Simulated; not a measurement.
Stepwise reaction of `CC(C)B(N)C(C)C` with hydrogen, as a gas-phase model of exchange steps in deposition or etching. ΔE in kJ/mol.

Computed with an electronic-structure code on PBE0-D4/def2-TZVP structures; ΔE is electronic, products minus reactants. CBS: MP2 limit from def2 TZ/QZ plus the TZ coupled-cluster correction, frozen cores. This one scheme is used for every species. DFT in def2-TZVPP. B3LYP here is the variant with VWN-RPA as its local correlation; programs differ in this. One conformer a species, not always the lowest.

```json
{"step": "2", "reaction": "`CC(C)BN` + H₂ → `BN` + `CCC`", "PBE-D4": "-25.3", "B3LYP-D4": "-32.0", "ωB97M-V": "-29.1", "CCSD(T)/CBS": "-27.6"}
```

Question: Give the row of step 1, `CC(C)B(N)C(C)C` + H₂ → `CC(C)BN` + `CCC`. (An estimate is asked.)

Answer: the program gave:
```tsv
step	reaction	PBE-D4	B3LYP-D4	ωB97M-V	CCSD(T)/CBS
1	`CC(C)B(N)C(C)C` + H₂ → `CC(C)BN` + `CCC`	-29.0	-33.8	-30.8	-29.0
```

Question: By hand: ΔE of the 2 steps together at CCSD(T)/CBS.

Answer: (-29.0) + (-27.6) = -56.6 kJ/mol, or -28.3 kJ/mol a step.

In ΔE the steps differ by no more than 1.4 kJ/mol. All are downhill at CCSD(T)/CBS. PBE-D4 differs from CCSD(T)/CBS by 0.0 to 2.3 kJ/mol a step. Isolated molecules leave out the surface, adducts and barriers. Largest T1 diagnostic: 0.012.

Wall-clock times of runs on species here (2 to 24 atoms): PBE0-D4/def2-TZVPP single point (5 runs), 0.05 to 3.4 s each on 2 to 4 threads, plus one NVIDIA H100 GPU for one of the runs; PBE0-D4/def2-TZVP vibrational analysis (4 runs), 0.15 s to 3.7 min each on 2 to 4 threads. They ran on AMD EPYC 7R13 or Arm Neoverse V1 (where recorded). Some hosts and some GPUs were shared, so the times are rough. The program was a development build.
